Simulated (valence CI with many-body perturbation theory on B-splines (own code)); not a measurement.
## Cf83+: electric-dipole lines

Level of theory: relativistic CI+MBPT: five valence electrons over a frozen Dirac-Fock core [Ne], radial functions for each j: 9 s, 9 p, 8 d, 6 f, 3 g, 1 h, with the one-electron correlation potential Σ1, the two-electron term Σ2, the three-electron term Σ3, Breit, model QED; selected CI, second order for the rest (own B-spline code, finite nucleus).

The last digits are not significant, and no measured levels were compared; by estimate large intervals hold to a few tenths of a per cent, small ones and those within an open d or f shell to about a per cent. Among the levels kept, up to 620 cm⁻¹ of a level comes from second order outside the variational space, and about a tenth of that is noise between levels of different J, which matters for small intervals.

Lines 101 to 150 of 226 in falling wavelength, among levels below 20132 × 10³ cm⁻¹, chosen from the strongest by gf and those to the six lowest levels. Wavelengths and rates use the calculated energies. Electric multipoles are in the length gauge, E1 and E2 with the static RPA response of the core. Weak lines are less certain than strong ones. Lines between different terms over intervals too small for the method are left out, as are lines whose strength nearly cancels. The highest levels of a list are the least certain.

Levels are named by their leading jj configuration (3d3/2^4 stands for four electrons in 3d with j = 3/2), which in mixed levels can hold well under half, so a name can repeat and another be missing. Letters in brackets count levels of one name in rising energy.

| λ vac (Å) | Upper | Lower | A (s⁻¹) | S (a.u.) with core polarisation | S without |
| --- | --- | --- | --- | --- | --- |
| 23.19 | (3s 3p1/2^2 3p3/2 3d5/2) J=3/2 [a] | (3s^2 3p1/2 3p3/2 3d3/2) J=1/2 [b] | 3.30e+10 | 8.13e-04 | 8.20e-04 |
| 22.58 | (3s 3p1/2^2 3p3/2 3d5/2) J=7/2 [a] | (3s^2 3p1/2 3p3/2 3d3/2) J=5/2 [b] | 3.86e+10 | 1.76e-03 | 1.77e-03 |
| 21.88 | (3s 3p1/2^2 3p3/2 3d5/2) J=1/2 | (3s^2 3p1/2 3p3/2 3d3/2) J=1/2 [b] | 1.15e+11 | 1.19e-03 | 1.20e-03 |
| 21.82 | (3s 3p1/2^2 3p3/2 3d5/2) J=7/2 [b] | (3s^2 3p1/2 3p3/2 3d3/2) J=5/2 [b] | 6.32e+10 | 2.59e-03 | 2.61e-03 |
| 21.78 | (3s^2 3p1/2 3d3/2 3d5/2) J=5/2 [b] | (3s^2 3p1/2 3p3/2 3d3/2) J=3/2 [c] | 3.82e+10 | 1.17e-03 | 1.18e-03 |
| 21.24 | (3s^2 3p1/2 3d3/2 3d5/2) J=5/2 [a] | (3s^2 3p1/2 3p3/2 3d3/2) J=5/2 [b] | 2.30e+10 | 6.51e-04 | 6.57e-04 |
| 20.52 | (3s^2 3p1/2 3p3/2 3d5/2) J=3/2 [a] | (3s^2 3p1/2 3p3/2^2) J=1/2 | 8.42e+09 | 1.44e-04 | 1.45e-04 |
| 20.43 | (3s^2 3p1/2 3p3/2 3d5/2) J=7/2 [a] | (3s^2 3p1/2 3p3/2^2) J=5/2 | 4.30e+09 | 1.45e-04 | 1.46e-04 |
| 20.34 | (3s 3p1/2^2 3p3/2 3d5/2) J=3/2 [a] | (3s^2 3p1/2 3p3/2 3d3/2) J=3/2 [b] | 6.03e+10 | 1.00e-03 | 1.01e-03 |
| 19.95 | (3s 3p1/2^2 3p3/2 3d5/2) J=3/2 [a] | (3s 3p1/2^2 3p3/2^2) J=1/2 | 7.66e+10 | 1.20e-03 | 1.21e-03 |
| 19.78 | (3s^2 3p1/2 3p3/2 3d5/2) J=3/2 [a] | (3s^2 3p1/2 3p3/2^2) J=5/2 | 9.73e+10 | 1.49e-03 | 1.50e-03 |
| 19.62 | (3s^2 3p1/2 3p3/2 3d5/2) J=5/2 [a] | (3s^2 3p1/2 3p3/2^2) J=5/2 | 5.65e+11 | 1.26e-02 | 1.27e-02 |
| 19.61 | (3s 3p1/2^2 3p3/2 3d5/2) J=3/2 [a] | (3s^2 3p1/2 3p3/2 3d3/2) J=3/2 [a] | 3.63e+11 | 5.41e-03 | 5.46e-03 |
| 19.54 | (3s^2 3p1/2 3d3/2 3d5/2) J=7/2 [a] | (3s^2 3p1/2 3p3/2 3d3/2) J=7/2 | 2.81e+11 | 8.27e-03 | 8.35e-03 |
| 19.44 | (3s^2 3p1/2 3d3/2 3d5/2) J=5/2 [c] | (3s^2 3p1/2 3p3/2 3d3/2) J=3/2 [c] | 1.22e+12 | 2.66e-02 | 2.68e-02 |
| 19.31 | (3s^2 3p1/2 3p3/2 3d5/2) J=3/2 [a] | (3s^2 3p1/2 3p3/2^2) J=3/2 | 8.27e+11 | 1.18e-02 | 1.19e-02 |
| 19.27 | (3s^2 3p1/2 3d3/2 3d5/2) J=5/2 [b] | (3s^2 3p1/2 3p3/2 3d3/2) J=7/2 | 4.59e+10 | 9.73e-04 | 9.82e-04 |
| 19.21 | (3s 3p1/2^2 3p3/2 3d5/2) J=3/2 [b] | (3s^2 3p1/2 3p3/2 3d3/2) J=3/2 [b] | 4.49e+10 | 6.28e-04 | 6.33e-04 |
| 19.16 | (3s^2 3p1/2 3p3/2 3d5/2) J=5/2 [a] | (3s^2 3p1/2 3p3/2^2) J=3/2 | 3.08e+11 | 6.42e-03 | 6.48e-03 |
| 19.16 | (3s^2 3p1/2 3d3/2 3d5/2) J=5/2 [a] | (3s^2 3p1/2 3p3/2 3d3/2) J=5/2 [a] | 2.31e+11 | 4.81e-03 | 4.86e-03 |
| 19.15 | (3s 3p1/2^2 3p3/2 3d5/2) J=5/2 | (3s 3p1/2^2 3p3/2^2) J=5/2 | 8.83e+11 | 1.84e-02 | 1.85e-02 |
| 19.13 | (3s^2 3p1/2^2 3d5/2) J=5/2 | (3s^2 3p1/2^2 3p3/2) J=3/2 | 1.27e+12 | 2.64e-02 | 2.67e-02 |
| 19.13 | (3s 3p1/2^2 3p3/2 3d5/2) J=3/2 [b] | (3s^2 3p1/2 3p3/2 3d3/2) J=1/2 [a] | 1.96e+11 | 2.71e-03 | 2.74e-03 |
| 19.08 | (3s^2 3p1/2 3p3/2 3d5/2) J=3/2 [b] | (3s^2 3p1/2 3p3/2^2) J=1/2 | 1.26e+12 | 1.73e-02 | 1.75e-02 |
| 19.07 | (3s^2 3p1/2 3d3/2 3d5/2) J=5/2 [b] | (3s^2 3p1/2 3p3/2 3d3/2) J=3/2 [b] | 1.02e+12 | 2.09e-02 | 2.11e-02 |
| 19.06 | (3s^2 3p1/2 3d3/2 3d5/2) J=3/2 [b] | (3s^2 3p1/2 3p3/2 3d3/2) J=3/2 [c] | 3.14e+11 | 4.29e-03 | 4.33e-03 |
| 19.05 | (3s^2 3p1/2 3d3/2 3d5/2) J=7/2 [a] | (3s^2 3p1/2 3p3/2 3d3/2) J=5/2 [a] | 1.06e+12 | 2.89e-02 | 2.92e-02 |
| 19.00 | (3s^2 3p1/2 3d3/2 3d5/2) J=9/2 | (3s^2 3p1/2 3p3/2 3d3/2) J=7/2 | 1.33e+12 | 4.50e-02 | 4.54e-02 |
| 18.97 | (3s 3p1/2^2 3p3/2 3d5/2) J=1/2 | (3s 3p1/2^2 3p3/2^2) J=1/2 | 1.23e+12 | 8.27e-03 | 8.34e-03 |
| 18.97 | (3s^2 3p1/2 3p3/2 3d5/2) J=1/2 | (3s^2 3p1/2 3p3/2^2) J=1/2 | 1.63e+12 | 1.10e-02 | 1.11e-02 |
| 18.96 | (3s^2 3p1/2 3p3/2 3d5/2) J=5/2 [b] | (3s^2 3p1/2 3p3/2^2) J=5/2 | 4.75e+11 | 9.58e-03 | 9.67e-03 |
| 18.92 | (3s^2 3p1/2 3d3/2 3d5/2) J=3/2 [a] | (3s^2 3p1/2 3p3/2 3d3/2) J=3/2 [b] | 7.33e+11 | 9.80e-03 | 9.89e-03 |
| 18.88 | (3s^2 3p1/2 3d3/2 3d5/2) J=3/2 [b] | (3s^2 3p1/2 3p3/2 3d3/2) J=1/2 [b] | 9.83e+11 | 1.31e-02 | 1.32e-02 |
| 18.87 | (3s 3p1/2^2 3p3/2 3d5/2) J=7/2 [a] | (3s 3p1/2^2 3p3/2^2) J=5/2 | 1.35e+12 | 3.59e-02 | 3.62e-02 |
| 18.86 | (3s 3p1/2^2 3p3/2 3d5/2) J=3/2 [b] | (3s 3p1/2^2 3p3/2^2) J=1/2 | 8.92e+11 | 1.18e-02 | 1.19e-02 |
| 18.85 | (3s^2 3p1/2 3d3/2 3d5/2) J=3/2 [a] | (3s^2 3p1/2 3p3/2 3d3/2) J=1/2 [a] | 4.72e+11 | 6.24e-03 | 6.30e-03 |
| 18.80 | (3s^2 3p1/2 3d3/2 3d5/2) J=5/2 [b] | (3s^2 3p1/2 3p3/2 3d3/2) J=5/2 [a] | 4.08e+11 | 8.03e-03 | 8.10e-03 |
| 18.79 | (3s^2 3p1/2 3p3/2 3d5/2) J=7/2 [b] | (3s^2 3p1/2 3p3/2^2) J=5/2 | 2.21e+12 | 5.79e-02 | 5.84e-02 |
| 18.78 | (3s^2 3p1/2 3d3/2 3d5/2) J=5/2 [a] | (3s^2 3p1/2 3p3/2 3d3/2) J=3/2 [a] | 1.54e+12 | 3.03e-02 | 3.06e-02 |
| 18.77 | (3s^2 3p1/2 3d3/2 3d5/2) J=1/2 | (3s^2 3p1/2 3p3/2 3d3/2) J=3/2 [b] | 3.00e+11 | 1.96e-03 | 1.98e-03 |
| 18.70 | (3s^2 3p1/2 3d3/2 3d5/2) J=1/2 | (3s^2 3p1/2 3p3/2 3d3/2) J=1/2 [a] | 1.23e+12 | 7.96e-03 | 8.03e-03 |
| 18.69 | (3s 3p1/2^2 3p3/2 3d5/2) J=3/2 [a] | (3s 3p1/2^2 3p3/2^2) J=5/2 | 1.99e+11 | 2.57e-03 | 2.59e-03 |
| 18.67 | (3s 3p1/2^2 3p3/2 3d5/2) J=1/2 | (3s^2 3p1/2 3p3/2 3d3/2) J=3/2 [a] | 1.04e+11 | 6.68e-04 | 6.74e-04 |
| 18.66 | (3s^2 3p1/2 3d3/2 3d5/2) J=5/2 [c] | (3s^2 3p1/2 3p3/2 3d3/2) J=5/2 [b] | 1.53e+11 | 2.94e-03 | 2.97e-03 |
| 18.65 | (3s^2 3p1/2 3d3/2 3d5/2) J=3/2 [a] | (3s^2 3p1/2 3p3/2 3d3/2) J=5/2 [a] | 1.81e+11 | 2.32e-03 | 2.34e-03 |
| 18.60 | (3s^2 3p1/2 3d3/2 3d5/2) J=7/2 [b] | (3s^2 3p1/2 3p3/2 3d3/2) J=5/2 [b] | 1.41e+12 | 3.57e-02 | 3.60e-02 |
| 18.58 | (3s^2 3p1/2 3d3/2 3d5/2) J=3/2 [a] | (3s 3p1/2^2 3p3/2^2) J=1/2 | 6.10e+10 | 7.73e-04 | 7.80e-04 |
| 18.56 | (3s 3p1/2^2 3p3/2 3d5/2) J=3/2 [b] | (3s^2 3p1/2 3p3/2 3d3/2) J=3/2 [a] | 1.23e+11 | 1.55e-03 | 1.57e-03 |
| 18.53 | (3s^2 3p1/2 3p3/2 3d5/2) J=5/2 [b] | (3s^2 3p1/2 3p3/2^2) J=3/2 | 2.23e+12 | 4.19e-02 | 4.23e-02 |
| 18.43 | (3s^2 3p1/2 3p3/2 3d5/2) J=3/2 [b] | (3s^2 3p1/2 3p3/2^2) J=5/2 | 1.99e+11 | 2.47e-03 | 2.49e-03 |

The calculation behind this took 2.8 min (wall time) on one thread of Arm Neoverse V1. The host was shared with other jobs, which can slow a run.
